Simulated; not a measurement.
Abridged output of a molecular run:

```
Functional definition: HF
1245 factors; integrals over basis functions are off by at most 9.8e-4 eV
mean field evaluation 1: about -9202.0813 eV, gradient 4.1e1 eV
mean field evaluation 2: about -9202.2791 eV, gradient 4.1e1 eV
mean field evaluation 4: about -9205.3946 eV, gradient 3.3e0 eV
mean field evaluation 8: about -9205.4368 eV, gradient 1.9e-1 eV
mean field -9205.43692055 eV, -338.2935671611 hartree, gradient 2.1e-6 eV, S^2 0.000000; 0 other end points of the search recorded, 0 dependent functions left out
5 core orbitals not correlated: weight in the atoms' cores, before any rotation towards them, 1.000 or more for the frozen orbitals, at most 0.000 for the correlated occupied ones
reference -9205.43692055 eV, -338.2935671611 hartree; 15, 15 occupied and 177, 177 virtual orbitals, 1245 factors
second order -27.02013880 eV of doubles, -0.00000000 eV of singles
cycle   1  -26.83708404 eV  change    1.8e-1 eV  update   1.1e-1
cycle   2  -27.40653160 eV  change   -5.7e-1 eV  update   3.0e-2
cycle   3  -27.54057611 eV  change   -1.3e-1 eV  update   1.5e-2
cycle   4  -27.52125923 eV  change    1.9e-2 eV  update   3.6e-3
cycle   5  -27.51907773 eV  change    2.2e-3 eV  update   1.6e-3
cycle   6  -27.52043896 eV  change   -1.4e-3 eV  update   4.8e-4
cycle   7  -27.52023368 eV  change    2.1e-4 eV  update   1.5e-4
cycle   8  -27.52009782 eV  change    1.4e-4 eV  update   4.9e-5
cycle   9  -27.52010007 eV  change   -2.2e-6 eV  update   2.0e-5
perturbative correction -0.90152948 eV, -0.0331305975 hartree
Total energy: -9233.85855011 eV, -339.3380427823 hartree
```

Its atoms:

```xyz
8

F     0.1218    2.5424   -0.0413
B    -0.2892    1.2919    0.0203
O     0.6288    0.3264   -0.2107
C     0.2863   -1.0121   -0.1017
F     0.5733   -1.4475    1.1594
H    -1.4364    1.0467    0.2537
H    -0.7833   -1.1692   -0.2747
H     0.8988   -1.5786   -0.8050
```

(1) Which basis set was used?
A. def2-TZVPP
B. def2-QZVPP
C. def2-SVPD
D. def2-TZVPPD

(2) Write the keys of the input that set method, charge and spin (a neutral closed shell needs none for the last two).

Results:

(1) A. It gives 197 functions.

(2) 
```yaml
correlation: {method: ccsd_t}
```

Wall-clock times of runs on this molecule (8 atoms): CCSD(T)/def2-SVP single point, 7.5 s; CCSD(T)/def2-TZVPP single point, 3.1 min. They ran on 2 threads of Arm Neoverse N1. The hosts were shared, so the times are rough. The program was a development build.
